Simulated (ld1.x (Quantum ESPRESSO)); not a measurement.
# Varying the TM semilocal potential for U (Z = 92)

Base potential:

```
Element                 : U (Z = 92)
Generator               : ld1.x (Quantum ESPRESSO) 7.5
Type                    : norm-conserving Troullier–Martins (semilocal form)
Functional              : BP86
Relativity              : scalar-relativistic
Frozen core             : [Xe] 4f14 5d10
Valence charge          : 14
Reference configuration : 5f3 6s2 6p6 6d1 7s0 7p0 (charge +2)
Partial waves           : 6s (bound): rc 2.60 bohr; 6d (bound): rc 2.30 bohr; 5f (bound): rc 1.20 bohr; 6p (bound): rc 2.95 bohr
Local potential         : the p channel
Core correction         : Bessel-smoothed model core inside 1.05 bohr
```

Cutoffs, loose and tight: the cutoffs (Ry, on a coarse ladder) from which the occupation-weighted sum of valence levels, in a spherical-Bessel basis at the reference potential, stays within 10 and 1 mRy of its value at 400 Ry. They do not see the model core or the augmentation charge, which bear on the density cutoff. Test errors are all-electron minus pseudo excitation energies from the reference, over the configurations 5f3 6s2 6p6 6d1 7s2 7p0; 5f3 6s2 6p6 6d1 7s1 7p0; 5f3 6s2 6p6 6d0 7s0 7p0; 5f3 6s2 6p6 6d1 7s1 7p1; 5f3 6s2 6p6 6d1.5 7s1.5 7p0; 5f3 6s2 6p6 6d0 7s2 7p0; 5f2 6s2 6p6 6d2 7s1 7p0. A dash means not determined; rows that change the core or the reference have their own tests. The largest error is taken over the tests solved by every variant that gives reliable tests at all: 5f2 6s2 6p6 6d2 7s1 7p0; 5f3 6s2 6p6 6d0 7s0 7p0; 5f3 6s2 6p6 6d0 7s2 7p0; 5f3 6s2 6p6 6d1 7s1 7p0.

A true bound ghost makes a file unfit for plane-wave use even where its test errors are small: the radial tests pick states by their node count and pass the ghost by. Where a test does run into it, the solver fails or the error is huge.

In the semilocal form every listed channel keeps its own potential, so the choice of the local channel does not act on these tests. It acts once the file is put into the separable form.

A semilocal file is local in each channel, so a ghost entry of none says nothing of the separable form that plane-wave codes build from it.

On the changes marked as counting shells twice: ld1.x takes every shell without a wave as core, so the model core holds the marked electrons as well and exchange and correlation see them twice. This cancels in the reference configuration, but the file is broken for other ones, and its errors say nothing about a proper core correction.

```tsv
change	outcome	cutoff, loose	cutoff, tight	bound ghosts	largest test error (meV)
base	generated	120 Ry	160 Ry	p (extra level of the local part)	-12357
wave 6p (bound): rc 2.95 bohr becomes 6p (bound): rc 3.52 bohr	generated	120 Ry	160 Ry	p (extra level of the local part)	-12357
wave 5f (bound): rc 1.20 bohr becomes 5f (bound): rc 1.40 bohr	generated	110 Ry	140 Ry	p (extra level of the local part)	-12357
functional PBE	generated	120 Ry	160 Ry	p (extra level of the local part)	-12288
local potential the f channel	generated	120 Ry	160 Ry	p	-12357
wave 6d (bound): rc 2.30 bohr becomes 6d (bound): rc 2.46 bohr	generated	120 Ry	160 Ry	p (extra level of the local part)	-12357
core [Rn], valence charge 6; reference 5f3 6d1 7s1.5 7p0; waves now 7s (bound): rc 2.55 bohr; 7p (bound): rc 3.20 bohr; 5f (bound): rc 1.70 bohr; 6d (bound): rc 3.60 bohr; local potential the d channel; core correction none	generated	90 Ry	100 Ry	s	-673
wave 6s (bound): rc 2.60 bohr becomes 6s (bound): rc 3.58 bohr	generated	120 Ry	160 Ry	s, p (extra level of the local part)	-11459
reference 5f3 6s2 6p6 6d1 7s1 7p0 (7s counted twice)	generated, misses its reference levels by 3.65 eV	120 Ry	160 Ry	s, p (extra level of the local part), f	+4457 over the solved tests; 2 of 7 tests not solved or not reliable
```

Problem. What comes out with this change to the base: all radii but the core radius scaled by about 1.24 (s 3.22, p 3.64, d 2.84, f 1.48 bohr)?

Solution. outcome: generated; cutoff, loose: 100 Ry; cutoff, tight: 120 Ry; bound ghosts: s, p (extra level of the local part); largest test error (meV): -11494.

Problem. What comes out with this change to the base: form changed from semilocal to separable (Kleinman–Bylander), still TM?

Solution. outcome: generated; cutoff, loose: 140 Ry; cutoff, tight: 160 Ry; bound ghosts: p (extra level of the local part); largest test error (meV): +6667.

Cost: 11 timed runs behind this needed 2.8 to 8.1 s of wall time each (median 4 s), on one thread (processor not recorded).
